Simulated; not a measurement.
Cost and result for the atomization energy of `CB(Cl)Cl` (7 atoms, 6 bonds).

Cartesian coordinates in Å:
```
C 0.551 0.158 0.495
B -0.544 -0.168 -0.555
Cl -1.027 -1.820 -0.878
Cl -1.377 1.105 -1.422
H 0.055 0.278 1.467
H 1.276 -0.650 0.608
H 1.065 1.097 0.285
```

Total charge 0; spin multiplicity 1. The geometry is a stationary point of PBE0-D4/def2-TZVP. Program: an electronic-structure code. All runs use 4 threads of an Arm Neoverse V1 on a shared host. Times are those of one run each, without the atoms' runs, and a repeat can differ threefold. Electronic energies, without spin–orbit coupling; frozen cores. CCSD(T)/CBS adds CCSD(T) − MP2 in def2-TZVPP to the MP2 limit, and its time is that of the two runs behind it. T1 = 0.011. B3LYP takes the VWN-RPA correlation (the form of Gaussian; ORCA's B3LYP/G). HSE06 is the plane-wave form, built on full-range PBE exchange.

CCSD(T)/CBS is a level of theory with its own doubt, some kJ/mol a heavy atom from the limit and from the frozen cores, so smaller differences don't rank the functionals.

```tsv
level	functions	wall time
CCSD(T)/def2-SVP	79	1.1 s
revPBE-D4/def2-TZVPP	188	1.1 s
BLYP-D4/def2-TZVPP	188	1.1 s
HSE06-D4/def2-TZVPP	188	1.8 s
B3LYP-D4/def2-TZVPP (with forces)	188	2.6 s
r2SCAN-D4/def2-TZVPP (with forces)	188	2.9 s
r2SCANh-D4/def2-TZVPP	188	3 s
ωB97X-V/def2-TZVPP	188	4.3 s
B97M-V/def2-TZVPP	188	5.5 s
ωB97M-V/def2-TZVPP (with forces)	188	6.5 s
MP2/def2-QZVPP	344	11 s
CCSD(T)/def2-TZVPP	188	28 s
CCSD(T)/CBS(def2)	–	39 s
```

What atomization energy does each give, and how far from CCSD(T)/CBS? (An estimate is asked.)

The calculation gave: 
```json
{"level": "CCSD(T)/def2-SVP", "atomization (kJ/mol)": "2493.7", "difference from CCSD(T)/CBS": "-99.0", "per bond": "-16.5"}
{"level": "revPBE-D4/def2-TZVPP", "atomization (kJ/mol)": "2602.8", "difference from CCSD(T)/CBS": "10.1", "per bond": "1.7"}
{"level": "BLYP-D4/def2-TZVPP", "atomization (kJ/mol)": "2579.9", "difference from CCSD(T)/CBS": "-12.8", "per bond": "-2.1"}
{"level": "HSE06-D4/def2-TZVPP", "atomization (kJ/mol)": "2635.5", "difference from CCSD(T)/CBS": "42.8", "per bond": "7.1"}
{"level": "B3LYP-D4/def2-TZVPP (with forces)", "atomization (kJ/mol)": "2593.6", "difference from CCSD(T)/CBS": "0.9", "per bond": "0.2"}
{"level": "r2SCAN-D4/def2-TZVPP (with forces)", "atomization (kJ/mol)": "2634.5", "difference from CCSD(T)/CBS": "41.8", "per bond": "7.0"}
{"level": "r2SCANh-D4/def2-TZVPP", "atomization (kJ/mol)": "2621.6", "difference from CCSD(T)/CBS": "28.9", "per bond": "4.8"}
{"level": "ωB97X-V/def2-TZVPP", "atomization (kJ/mol)": "2607.8", "difference from CCSD(T)/CBS": "15.1", "per bond": "2.5"}
{"level": "B97M-V/def2-TZVPP", "atomization (kJ/mol)": "2640.2", "difference from CCSD(T)/CBS": "47.5", "per bond": "7.9"}
{"level": "ωB97M-V/def2-TZVPP (with forces)", "atomization (kJ/mol)": "2622.0", "difference from CCSD(T)/CBS": "29.3", "per bond": "4.9"}
{"level": "MP2/def2-QZVPP", "atomization (kJ/mol)": "2636.3", "difference from CCSD(T)/CBS": "43.6", "per bond": "7.3"}
{"level": "CCSD(T)/def2-TZVPP", "atomization (kJ/mol)": "2534.5", "difference from CCSD(T)/CBS": "-58.2", "per bond": "-9.7"}
{"level": "CCSD(T)/CBS(def2)", "atomization (kJ/mol)": "2592.7", "difference from CCSD(T)/CBS": "0.0", "per bond": "0.0"}
```

From r2SCAN to r2SCAN0 (25 % exact exchange), in def2-TZVPP and without D4, the atomization energy moves by −31.7 kJ/mol: exact exchange takes away binding that semilocal exchange gives to molecules. Leaving LDA and LC-ωPBE aside and taking each functional with its dispersion term where it has one, the values, not all of them listed here, spread over 126.6 kJ/mol, from BHLYP-D4 to PBE-D4. LDA lies +315.7 kJ/mol from PBE without D4, its usual overbinding. In def2-TZVPP, CCSD(T) changes the Hartree–Fock value by +524.9 kJ/mol (the triples alone add +39.9 kJ/mol) and MP2 changes it by +593.1 kJ/mol; breaking electron pairs costs correlation energy, which Hartree–Fock lacks.
